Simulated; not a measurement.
Reactions of CH4Cl2NV, SMILES `[CH3][V](=[NH])([Cl])[Cl]`.

Calculated with an electronic-structure code (gas phase, PBE0-D4/def2-TZVP geometries, no zero-point term in ΔE). CBS: MP2 limit from def2 TZ/QZ plus the TZ coupled-cluster correction, frozen cores. This one scheme is used for every species. Functionals use def2-TZVPP. B3LYP here is the variant with VWN-RPA as its local correlation; programs differ in this. For V outer-core shells are correlated without core-valence functions, which leaves a few kJ/mol of doubt a bond. Scalar relativity is left out up to krypton. Each species was taken in one conformer, which may not be the lowest.

```csv
reaction,LDA (SPW92) (kJ/mol),B3LYP-D4 (kJ/mol),HF/CBS(def2) (kJ/mol),B2PLYP (kJ/mol)
`[CH3][V](=[NH])([Cl])[Cl]` + NH₃ → `[NH]=[V]([NH2])([Cl])[Cl]` + CH₄,-113,-105,-79,-115
`[CH3][V](=[NH])([Cl])[Cl]` + `FCSS` → `[NH]=[V]([F])([Cl])[Cl]` + `CCSS`,-192,-183,-163,-190
`[CH3][V](=[NH])([Cl])[Cl]` + H–F → `[NH]=[V]([F])([Cl])[Cl]` + CH₄,-157,-154,-139,-159
`[CH3][V](=[NH])([Cl])[Cl]` + H–F → `[CH3][V](=[NH])([F])[Cl]` + HCl,-8,-7,-13,3
`[CH3][V](=[NH])([Cl])[Cl]` + HCl → `[NH]=[V]([Cl])([Cl])[Cl]` + CH₄,-153,-150,-124,-167
```

Question: Give the CCSD(T)/CBS values in the same order. (Best estimate.)

Answer: the program gave: -98, -175, -128, 6, -138 kJ/mol.

Largest T1 diagnostic: 0.031, for `[NH]=[V]([F])([Cl])[Cl]`, so its coupled-cluster energy is less sure.

Wall-clock times of runs on species here (2 to 10 atoms): PBE0-D4/def2-TZVPP single point (11 runs), 0.15 to 11 s each; PBE0-D4/def2-TZVP vibrational analysis (10 runs), 1.2 s to 3.1 min each. They ran on 2 to 4 threads of various AMD EPYC, Arm Neoverse and Intel Xeon processors (where recorded). Some hosts were shared, and the program was a development build.
